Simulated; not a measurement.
Fm XCVIII, configuration [He] 2s1 (the NIST ground configuration).

Method: non-relativistic Kohn-Sham, LB94 model potential, spin-polarised, spherical densities, point nucleus; open shells are filled with parallel spins first (spin-orbit coupling, left out, can overturn this in heavy ions); relativity is left out, which matters for an element this heavy; computed with a radial shooting solver on a logarithmic mesh with Libxc functionals.

Energy parts (eV):
| part | energy |
|---|---|
| kinetic | 303241.09 |
| electron-nucleus | -609359.05 |
| Hartree | 4717.78 |
(The LB94 potential has no energy functional, so no total or exchange-correlation energy is given.)

Orbitals (lengths in bohr, moments of r in powers of bohr; r(90%) holds 90 % of the orbital's charge):
\begin{tabular}{lrrrr}
orbital & occ. & eigenvalue (eV) & r(90%) & <r> \\ \hline
1s up & 1 & -133574.9 & 0.0267 & 0.01506 \\
1s down & 1 & -133562.5 & 0.0267 & 0.01507 \\
2s up & 1 & -32915.87 & 0.0925 & 0.06076 \\
2s down & 0 & -32945.63 & 0.0923 & 0.06065 \\
2p up & 0 & -32746.97 & 0.0813 & 0.05080 \\
2p down & 0 & -32812.84 & 0.0811 & 0.05069 \\
3s up & 0 & -14586.42 & 0.197 & 0.1370 \\
3s down & 0 & -14585.56 & 0.197 & 0.1370 \\
\end{tabular}

The highest occupied level is 2s up at -32916 eV. The configuration is held as typed, so some empty levels lie below it. Spin moment in Bohr magnetons: 1.

The run behind this needed 0.06 s on one thread (processor not recorded).
